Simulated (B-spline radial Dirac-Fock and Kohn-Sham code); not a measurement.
## Atomic roentgenium: differential elastic cross section for electrons at 11.8 keV

Calculated with a B-spline atomic structure program, using relativistic (Dirac) partial waves in the static field of the Dirac-Fock atom with Furness-McCarthy exchange, without polarisation or absorption potentials.

The run's input, task.json:

```json
{"items": [{
  "Z": 111,
  "q": 0,
  "cfg": [[1, 0, 2], [2, 0, 2], [2, 1, 6], [3, 0, 2], [3, 1, 6], [3, 2, 10], [4, 0, 2], [4, 1, 6], [4, 2, 10], [4, 3, 14], [5, 0, 2], [5, 1, 6], [5, 2, 10], [5, 3, 14], [6, 0, 2], [6, 1, 6], [6, 2, 10], [7, 0, 1]],
  "A": 282,
  "rrms": 6.0522,
  "do": "elastic",
  "energies": [[11800.0, 0]],
  "theta": [5, 10, 15, 20, 25, 30, 35, 40, 45, 50, 55, 60, 65, 70, 75, 80, 85, 90, 95, 100, 105, 110, 115, 120, 125, 130, 135, 140, 145, 150, 155, 160, 165, 170, 175]
}]}
```

Command: `python xray2_run.py task.json out`

```csv
θ (°),dσ/dΩ (Å²/sr),Sherman function
5,7.43,0.000
10,0.993,-0.002
15,0.313,-0.007
20,0.141,-0.005
25,0.0735,0.013
30,0.0427,0.040
35,0.0272,0.058
40,0.0184,0.048
45,0.0132,0.000
50,0.0101,-0.073
55,0.00815,-0.145
60,0.00693,-0.185
65,0.00610,-0.177
70,0.00546,-0.122
75,0.00489,-0.032
80,0.00432,0.079
85,0.00372,0.201
90,0.00310,0.323
95,0.00250,0.436
100,0.00196,0.520
105,0.00151,0.533
110,0.00120,0.409
115,0.00106,0.110
120,0.00110,-0.249
125,0.00133,-0.483
130,0.00174,-0.553
135,0.00231,-0.526
140,0.00300,-0.461
145,0.00377,-0.387
150,0.00457,-0.316
155,0.00535,-0.251
160,0.00607,-0.193
165,0.00668,-0.140
170,0.00714,-0.091
175,0.00743,-0.045
```

The total elastic cross section is 1.01 Å², the first transport cross section 0.0541 Å² and the second, weighted with (3/2) sin²θ, 0.0808 Å². The mean deflection is ⟨1 − cos θ⟩ = 0.0537, and 1.6 % of the collisions scatter beyond 90°.

On this grid of angles the cross section has a minimum near 115°.
